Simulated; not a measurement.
The scandium ion Sc18+, 3 electrons, occupied as [He] 2s1 (the NIST ground configuration). All-electron calculation, non-relativistic Kohn-Sham, TPSS, spin-polarised, spherical densities, point nucleus; open shells are filled with parallel spins first; meta-GGA in the generalised Kohn-Sham scheme. Program: a radial shooting solver on a logarithmic mesh with Libxc functionals.

Normalised radial functions P(r) = r R(r), r in bohr:

r	2s up
0.002666	0.1594
0.003309	0.1951
0.004107	0.2381
0.005097	0.2893
0.006326	0.3496
0.007851	0.4198
0.009744	0.4998
0.01209	0.5888
0.01501	0.6842
0.01878	0.7849
0.0233	0.8753
0.02892	0.9465
0.0359	0.9812
0.04455	0.9570
0.05529	0.8484
0.06862	0.6307
0.08517	0.2880
0.1057	-0.1749
0.1322	-0.7417
0.1641	-1.2912
0.2037	-1.7297
0.2528	-1.9334
0.3138	-1.8350
0.3894	-1.4608
0.4833	-0.9531
0.5998	-0.4932
0.7444	-0.1924
0.9314	-0.0503
1.156	-0.0089
1.435	-0.0009
1.78	-0.0001
2.21	0.0000

2s up: eigenvalue -1251.5 eV, 1 radial node at r = 0.0980 bohr, <r> = 0.304 bohr, 90 % of the charge inside 0.462 bohr.

Empty levels of this run are not shown, since the potential may be unsettled where no density lies.

Timing: the calculation behind this took 0.29 s (wall time) on one thread (processor not recorded).
